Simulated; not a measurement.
Species: Bh+. Configuration: [Rn] 5f14 6d4 7s2.

All-electron calculation, Dirac Kohn-Sham, PBE, spin-unpolarised, spherical densities, point nucleus; open shells fill j = l - 1/2 first. Program: a radial shooting solver on a logarithmic mesh with Libxc functionals.

Energy parts (eV):
total: -1139752.64
kinetic: 1575178.29
electron-nucleus: -3108848.65
Hartree: 411391.61
exchange-correlation: -17473.88

Orbitals (lengths in bohr, moments of r in powers of bohr):
| orbital | occ. | eigenvalue (eV) | <1/r> |
|---|---|---|---|
| 1s1/2 | 2 | -170174.7 | 169.7 |
| 2s1/2 | 2 | -33826.94 | 44.62 |
| 2p1/2 | 2 | -32725.62 | 44.30 |
| 2p3/2 | 4 | -24305.11 | 27.21 |
| 3s1/2 | 2 | -8940.203 | 15.74 |
| 3p1/2 | 2 | -8449.582 | 15.57 |
| 3p3/2 | 4 | -6433.972 | 11.02 |
| 3d3/2 | 4 | -5725.080 | 10.92 |
| 3d5/2 | 6 | -5362.943 | 10.19 |
| 4s1/2 | 2 | -2485.996 | 6.704 |
| 4p1/2 | 2 | -2257.638 | 6.564 |
| 4p3/2 | 4 | -1694.149 | 5.014 |
| 4d3/2 | 4 | -1354.333 | 4.845 |
| 4d5/2 | 6 | -1259.511 | 4.584 |
| 4f5/2 | 6 | -812.3233 | 4.362 |
| 4f7/2 | 8 | -784.9925 | 4.264 |
| 5s1/2 | 2 | -615.6762 | 3.070 |
| 5p1/2 | 2 | -518.2393 | 2.946 |
| 5p3/2 | 4 | -363.4140 | 2.345 |
| 5d3/2 | 4 | -225.9779 | 2.133 |
| 5d5/2 | 6 | -203.6634 | 2.026 |
| 5f5/2 | 6 | -46.3100 | 1.595 |
| 5f7/2 | 8 | -42.2321 | 1.550 |
| 6s1/2 | 2 | -105.9902 | 1.314 |
| 6p1/2 | 2 | -74.1700 | 1.189 |
| 6p3/2 | 4 | -46.3907 | 0.9288 |
| 6d3/2 | 4 | -13.5269 | 0.6454 |
| 6d5/2 | 0 | -11.7281 | 0.5973 |
| 7s1/2 | 2 | -14.7074 | 0.4690 |

The highest occupied level is 6d3/2 at -13.527 eV. For comparison, the ionisation energy in NIST's Atomic Spectra Database is 17.5 eV (semi-empirical). In exact Kohn-Sham theory the highest level is minus the ionisation energy, but local and semilocal functionals leave it too shallow, through self-interaction and a potential that decays too fast; potentials with the right tail come closer. The density falls to 0.001 e/bohr^3 at r = 4.36 bohr. Summed over all electrons, <r^2> = 71.43 bohr^2, which gives a Langevin (diamagnetic) susceptibility term of -56.6 x 10^-6 cm^3/mol.

Beside tabulated values, note that spin-unpolarised runs miss the spin-polarisation part of the exchange energy of open shells.

Run time: the run behind this took 0.25 s of wall time on one thread (processor not recorded).
